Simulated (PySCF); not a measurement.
PBE0-D3(BJ)/def2-SVP geometry optimisation, IEF-PCM water with PySCF 2.14 and geomeTRIC: [Co(NCH)6]2+, charge 2, multiplicity 4. Start (model start, shaken):

```
19

Co    0.0000    0.0045   -0.0041
N    -0.0134   -0.0068    2.1501
C     0.0009    0.0201    3.3076
H    -0.0093    0.0073    4.4004
N     0.0016   -0.0140   -2.1654
C     0.0104   -0.0202   -3.3219
H    -0.0285   -0.0193   -4.4226
N     2.1615   -0.0190    0.0041
C     3.3173   -0.0028   -0.0377
H     4.3869   -0.0007    0.0017
N    -2.1879   -0.0072   -0.0147
C    -3.3271    0.0159   -0.0121
H    -4.3955    0.0133   -0.0088
N    -0.0017    2.1667    0.0010
C    -0.0184    3.3161    0.0204
H    -0.0232    4.4079    0.0018
N    -0.0096   -2.1350    0.0114
C    -0.0180   -3.3139    0.0086
H    -0.0028   -4.3848   -0.0010
```

```
step  E − E(start) / kcal mol⁻¹  largest force / Eh bohr⁻¹
   0                       0.00                    0.08807
   1                      -4.15                    0.01016
   2                      -4.42                    0.00327
   3                      -4.45                    0.00083
   4                      -4.46                    0.00079
   5                      -4.47                    0.00052
   6                      -4.47                    0.00020
```

The optimisation met its thresholds. End point:

```
19

Co   -0.0084   -0.0049   -0.0012
N    -0.0098   -0.0003    2.1030
C    -0.0047    0.0134    3.2509
H     0.0011    0.0280    4.3381
N    -0.0031   -0.0075   -2.1057
C     0.0024   -0.0090   -3.2537
H     0.0104   -0.0108   -4.3410
N     2.0946   -0.0039   -0.0013
C     3.2426    0.0052   -0.0179
H     4.3291    0.0143   -0.0379
N    -2.1111   -0.0002   -0.0057
C    -3.2592    0.0108   -0.0060
H    -4.3459    0.0224   -0.0066
N    -0.0092    2.0999   -0.0033
C    -0.0156    3.2478    0.0022
H    -0.0222    4.3351    0.0090
N    -0.0109   -2.1097    0.0004
C    -0.0154   -3.2576   -0.0016
H    -0.0213   -4.3450   -0.0029
```

Metal–donor distances, start → end: N2 2.154 → 2.104 Å, N5 2.161 → 2.105 Å, N8 2.162 → 2.103 Å, N11 2.188 → 2.103 Å, N14 2.162 → 2.105 Å, N17 2.140 → 2.105 Å.

No frequencies were computed, so the end point may be a saddle point.

The job took 14 min on one thread of Arm Neoverse V1 (shared host), with 229 basis functions and a peak of 1.8 GiB, launched as `OMP_NUM_THREADS=1 python lf_run.py task.json out`.
